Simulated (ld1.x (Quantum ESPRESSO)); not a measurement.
## Building the RRKJ potential for La (Z = 57) (PBE, fully relativistic).

The input file (ld1.x (Quantum ESPRESSO) 7.5):

```
&input
   title='La', zed=57., rel=2, dft='PBE', iswitch=3,
   config='[Xe] 4f0 5d1 6s2 6p0', rel_dist='average',
   nld=7, rlderiv=4.00, eminld=-5.0, emaxld=5.0, deld=0.02
 /
 &inputp
   pseudotype=2, tm=.false., lloc=-2, rcloc=3.50,
   nlcc=.true.,
   file_pseudopw='La.UPF', file_wfcaegen='ae.wfc', file_wfcncgen='nc.wfc', file_beta='beta', file_chi='chi'
 /
4
5S  1  0   2.00   0.00  2.70  2.70  0.0
5P  2  1   6.00   0.00  2.90  2.90  0.0
5D  3  2   1.00   0.00  3.70  3.70  0.0
4F  4  3   0.00   0.00  1.40  1.40  0.0
 &test
   configts(1)='4f0 5s2 5p6 5d1 6s2 6p0'
 /
```

Command:

```bash
ld1.x < La.in > La.out
```

Output (shortened: banner, matrices, multipoles, cross overlaps and the repeated all-electron block are left out):

```
Program LD1 v.7.5
     --------------------------- All-electron run ----------------------------

     La
     dirac relativistic calculation

     atomic number is 57.00
     dft =PBE   lsd =0 sic =0 latt =0  beta=0.20 tr2=1.0E-14
     Exchange-correlation= PBE
                           (   1   4   3   4   0   0   0)
     mesh =1253 r(mesh) = 100.17801 a.u. xmin = -7.00 dx = 0.01250
     1 Ry =  13.60569312 eV, c = 137.03599908

     n l j   nl                  e(Ry)          e(Ha)          e(eV)
     Spin orbit split results
     1 0 0.5 1S 1( 2.00)     -2845.8504     -1422.9252    -38719.7669
     2 0 0.5 2S 1( 2.00)      -452.8446      -226.4223     -6161.2644
     2 1 0.5 2P 1( 2.00)      -427.0574      -213.5287     -5810.4120
     2 1 1.5 2P 1( 4.00)      -396.6927      -198.3463     -5397.2786
     3 0 0.5 3S 1( 2.00)       -96.8595       -48.4297     -1317.8404
     3 1 0.5 3P 1( 2.00)       -85.9931       -42.9965     -1169.9957
     3 1 1.5 3P 1( 4.00)       -80.0750       -40.0375     -1089.4752
     4 0 0.5 4S 1( 2.00)       -19.5608        -9.7804      -266.1386
     4 1 0.5 4P 1( 2.00)       -15.5631        -7.7816      -211.7469
     4 1 1.5 4P 1( 4.00)       -14.3043        -7.1522      -194.6201
     3 2 1.5 3D 1( 4.00)       -61.0522       -30.5261      -830.6571
     3 2 2.5 3D 1( 6.00)       -59.7861       -29.8931      -813.4320
     5 0 0.5 5S 1( 2.00)        -2.8574        -1.4287       -38.8770
     5 1 0.5 5P 1( 2.00)        -1.7738        -0.8869       -24.1343
     5 1 1.5 5P 1( 4.00)        -1.5895        -0.7948       -21.6269
     4 2 1.5 4D 1( 4.00)        -7.7532        -3.8766      -105.4873
     4 2 2.5 4D 1( 6.00)        -7.5346        -3.7673      -102.5141
     4 3 2.5 4F 1( 0.00)        -0.3309        -0.1654        -4.5015
     4 3 3.5 4F 1( 0.00)        -0.3106        -0.1553        -4.2259
     5 2 1.5 5D 1( 0.40)        -0.2353        -0.1177        -3.2016
     5 2 2.5 5D 1( 0.60)        -0.2215        -0.1108        -3.0138
     6 0 0.5 6S 1( 2.00)        -0.2704        -0.1352        -3.6791
     6 1 0.5 6P 1( 0.00)        -0.1082        -0.0541        -1.4724
     6 1 1.5 6P 1( 0.00)        -0.0957        -0.0478        -1.3016
     Averaged results
     1 0     1S 1( 2.00)     -2845.8504     -1422.9252    -38719.7669
     2 0     2S 1( 2.00)      -452.8446      -226.4223     -6161.2644
     2 1     2P 1( 6.00)      -406.8142      -203.4071     -5534.9897
     3 0     3S 1( 2.00)       -96.8595       -48.4297     -1317.8404
     3 1     3P 1( 6.00)       -82.0477       -41.0238     -1116.3154
     4 0     4S 1( 2.00)       -19.5608        -9.7804      -266.1386
     4 1     4P 1( 6.00)       -14.7239        -7.3620      -200.3290
     3 2     3D 1(10.00)       -60.2926       -30.1463      -820.3220
     5 0     5S 1( 2.00)        -2.8574        -1.4287       -38.8770
     5 1     5P 1( 6.00)        -1.6510        -0.8255       -22.4627
     4 2     4D 1(10.00)        -7.6221        -3.8110      -103.7034
     4 3     4F 1( 0.00)        -0.3193        -0.1596        -4.3440
     5 2     5D 1( 1.00)        -0.2270        -0.1135        -3.0889
     6 0     6S 1( 2.00)        -0.2704        -0.1352        -3.6791
     6 1     6P 1( 0.00)        -0.0999        -0.0499        -1.3586

     final scf error:  1.0E-15 reached in  24 iterations

     Etot =  -16995.022439 Ry,   -8497.511219 Ha, -231229.059917 eV

     Ekin =   18188.867978 Ry,    9094.433989 Ha,  247472.155967 eV
     Encl =  -41348.591448 Ry,  -20674.295724 Ha, -562576.246309 eV
     Eh   =    6572.473801 Ry,    3286.236901 Ha,   89423.061599 eV
     Exc  =    -407.772770 Ry,    -203.886385 Ha,   -5548.031175 eV

     normalization and overlap integrals

     s(1S/1S) =  1.000000  <r> =   0.0251  <r2> =    0.0009  r(max) =   0.0161
     s(2S/2S) =  1.000000  <r> =   0.1070  <r2> =    0.0136  r(max) =   0.0914
     s(2P/2P) =  1.000000  <r> =   0.0899  <r2> =    0.0100  r(max) =   0.0694
     s(2P/2P) =  1.000000  <r> =   0.0960  <r2> =    0.0112  r(max) =   0.0748
     s(3S/3S) =  1.000000  <r> =   0.2848  <r2> =    0.0928  r(max) =   0.2610
     s(3P/3P) =  1.000000  <r> =   0.2747  <r2> =    0.0877  r(max) =   0.2483
     s(3P/3P) =  1.000000  <r> =   0.2867  <r2> =    0.0953  r(max) =   0.2578
     s(4S/4S) =  1.000000  <r> =   0.6542  <r2> =    0.4829  r(max) =   0.6108
     s(4P/4P) =  1.000000  <r> =   0.6746  <r2> =    0.5176  r(max) =   0.6184
     s(4P/4P) =  1.000000  <r> =   0.7016  <r2> =    0.5595  r(max) =   0.6421
     s(3D/3D) =  1.000000  <r> =   0.2577  <r2> =    0.0785  r(max) =   0.2085
     s(3D/3D) =  1.000000  <r> =   0.2615  <r2> =    0.0806  r(max) =   0.2111
     s(5S/5S) =  1.000000  <r> =   1.5577  <r2> =    2.7251  r(max) =   1.4112
     s(5P/5P) =  1.000000  <r> =   1.7498  <r2> =    3.4675  r(max) =   1.5403
     s(5P/5P) =  1.000000  <r> =   1.8301  <r2> =    3.7958  r(max) =   1.5991
     s(4D/4D) =  1.000000  <r> =   0.7621  <r2> =    0.6737  r(max) =   0.6666
     s(4D/4D) =  1.000000  <r> =   0.7717  <r2> =    0.6906  r(max) =   0.6750
     s(4F/4F) =  1.000000  <r> =   1.1737  <r2> =    1.8503  r(max) =   0.7460
     s(4F/4F) =  1.000000  <r> =   1.1872  <r2> =    1.8994  r(max) =   0.7460
     s(5D/5D) =  1.000000  <r> =   2.9627  <r2> =   10.5835  r(max) =   2.1857
     s(5D/5D) =  1.000000  <r> =   3.0308  <r2> =   11.0918  r(max) =   2.2411
     s(6S/6S) =  1.000000  <r> =   4.4240  <r2> =   22.1430  r(max) =   3.8361
     s(6P/6P) =  1.000000  <r> =   5.7915  <r2> =   38.4124  r(max) =   4.8040
     s(6P/6P) =  1.000000  <r> =   6.0737  <r2> =   42.2516  r(max) =   5.0503

     ------------------------ End of All-electron run ------------------------

     --------------------- Generating NC pseudopotential ---------------------

      Generating local potential from pseudized AE potential:
      Matching radius rcloc =   3.5000
      Enforcing V''(0)=0 (lloc=-2)

      Local pseudo, rcloc= 3.515 Estimated cut-off energy=     2.66 Ry

      Computing core charge for nlcc:

       r > 1.14 : true rho core
       r < 1.14 : rho core = a sin(br)/r    a=  14.36  b=   2.37

      Integrated core pseudo-charge :  10.68

     Fully relativistic calculation: |psi|^2

     Wfc 5S LC norm =  0.99980084 SC norm =  0.00019916 missing  0.00000000

     Wfc 5P LC norm =  0.99984141 SC norm =  0.00015858 missing  0.00000001

     Wfc 5P LC norm =  0.99985406 SC norm =  0.00014589 missing  0.00000004

     Wfc 5D LC norm =  0.99994074 SC norm =  0.00005924 missing  0.00000002

     Wfc 5D LC norm =  0.99994325 SC norm =  0.00005528 missing  0.00000148

     Wfc 4F LC norm =  0.99969306 SC norm =  0.00030694 missing  0.00000000

     Wfc 4F LC norm =  0.99969766 SC norm =  0.00030226 missing  0.00000007

      Wfc   5S  rcut= 2.670  Estimated cut-off energy=       19.18 Ry
      This function has    0 nodes for 0 < r <    2.670

      Wfc   5P  rcut= 2.878  Estimated cut-off energy=       22.41 Ry
      This function has    0 nodes for 0 < r <    2.878

      Wfc   5P  rcut= 2.878  Estimated cut-off energy=       22.30 Ry
      This function has    0 nodes for 0 < r <    2.878

      Wfc   5D  rcut= 3.695  Estimated cut-off energy=       17.20 Ry
      This function has    0 nodes for 0 < r <    3.695

      Wfc   5D  rcut= 3.695  Estimated cut-off energy=       17.18 Ry
      This function has    0 nodes for 0 < r <    3.695

      Wfc   4F  rcut= 1.394  Estimated cut-off energy=      152.11 Ry
      This function has    0 nodes for 0 < r <    1.394

      Wfc   4F  rcut= 1.394  Estimated cut-off energy=      152.07 Ry
      This function has    0 nodes for 0 < r <    1.394

     ------------------- End of pseudopotential generation -------------------

     Computing logarithmic derivative in   4.00770
     Message from routine compute phi:
     negative determinant

      ld=  -0.189600 f2ae  0.069251 faenor  0.602692
     Computing logarithmic derivative in   4.00770
     Computing the partial wave expansion
     R is outside the sphere for l=    0 j= 0.50
     R is outside the sphere for l=    1 j= 0.50
     R is outside the sphere for l=    1 j= 1.50
     R is outside the sphere for l=    2 j= 1.50
     R is outside the sphere for l=    2 j= 2.50
     R is outside the sphere for l=    3 j= 2.50
     R is outside the sphere for l=    3 j= 3.50

     ---------------------- Testing the pseudopotential ----------------------

     La
     dirac relativistic calculation

     atomic number is 57.00   valence charge is 11.00
     dft =PBE   lsd =0 sic =0 latt =0  beta=0.20 tr2=1.0E-14
     mesh =1253 r(mesh) = 100.17801 xmin = -7.00 dx = 0.01250

     n l  j  nl             e AE (Ry)       e PS (Ry)    De AE-PS (Ry)
     4 3 2.5 4F   1( 0.00)       -0.33085       -0.33085        0.00000
     4 3 3.5 4F   1( 0.00)       -0.31060       -0.31060        0.00000
     1 0 0.5 5S   1( 2.00)       -2.85740       -2.85740       -0.00000
     2 1 0.5 5P   1( 2.00)       -1.77384       -1.77384       -0.00000
     2 1 1.5 5P   1( 4.00)       -1.58955       -1.58955       -0.00000
     3 2 1.5 5D   1( 0.40)       -0.23531       -0.23531        0.00000
     3 2 2.5 5D   1( 0.60)       -0.22151       -0.22151        0.00000
     2 0 0.5 6S   1( 2.00)       -0.27041       -0.23834       -0.03207  !
     3 1 0.5 6P   1( 0.00)       -0.10822       -0.09615       -0.01207  !
     3 1 1.5 6P   1( 0.00)       -0.09567       -0.08710       -0.00857  !

     eps = 6.9E-16  iter =  9

     Etot =  -16995.022439 Ry,   -8497.511219 Ha, -231229.059917 eV
     Etotps =   -79.019398 Ry,     -39.509699 Ha,   -1075.113677 eV

     Ekin =      14.446867 Ry,       7.223434 Ha,     196.559644 eV
     Encl =     -99.720988 Ry,     -49.860494 Ha,   -1356.773163 eV
     Ehrt =      49.117542 Ry,      24.558771 Ha,     668.278206 eV
     Ecxc =     -25.960596 Ry,     -12.980298 Ha,    -353.211898 eV
     (Ecc =     -15.262675 Ry,      -7.631338 Ha,    -207.659275 eV)
     Epseu=     -16.902224 Ry,      -8.451112 Ha,    -229.966466 eV

     ---------------------- End of pseudopotential test ----------------------
```

A Bessel basis up to 400 Ry misses an occupied level by 0.03 Ry, so cutoffs and ghosts were not judged. The potential misses its own reference levels by up to 0.4 eV. ld1.x takes every shell without a wave as core, so the model core holds the 6s electrons as well and exchange and correlation see them twice. This cancels in the reference configuration, but the file is broken for other ones, and its errors say nothing about a proper core correction.

Generation and configuration tests took about 3.3 s on one core of a shared server CPU.
